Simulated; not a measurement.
`C[Si](F)(F)F`, relaxed with RKS PBE0-D4/def2-TZVP in the Gaussian-basis code of the program from a PBE-D4/def2-SVP geometry. The force threshold is 0.005 eV/Å; the program also tests the step.

The species carries charge 0 and has multiplicity 1.

Start:

```xyz
8

C    -0.405    0.746    0.534
Si    0.340   -0.626   -0.448
F    -0.272   -2.067   -0.032
F     0.080   -0.443   -2.037
F     1.944   -0.714   -0.239
H    -1.501    0.790    0.371
H    -0.218    0.595    1.615
H     0.032    1.720    0.235
```

Problem. By how much does the energy fall, and how many steps does the optimiser take? (Estimate.)

Solution. The program gave: 0.11 eV, in 5 steps, 1 of them rejected.

Problem. Which bonds change most? (Estimate.)

Solution. The program gave: Si2–F3 from 1.620 to 1.579 Å; Si2–F5 from 1.620 to 1.579 Å; Si2–F4 from 1.620 to 1.579 Å; C1–Si2 from 1.844 to 1.828 Å.

Problem. Give the relaxed structure. (Best estimate.)

Solution. The calculation gave: 
```xyz
8

C    -0.400    0.736    0.527
Si    0.339   -0.623   -0.446
F    -0.260   -2.026   -0.039
F     0.084   -0.441   -1.993
F     1.902   -0.708   -0.239
H    -1.479    0.778    0.368
H    -0.214    0.589    1.593
H     0.029    1.696    0.231
```

Wall times of runs on this molecule (8 atoms): PBE0-D4/def2-SVP single point, 0.75 s; PBE0-D4/def2-TZVP relaxation, 15 s; PBE0-D4/def2-TZVP vibrational analysis, 71 s. They ran on 2 threads (processor not recorded). The program was a development build.
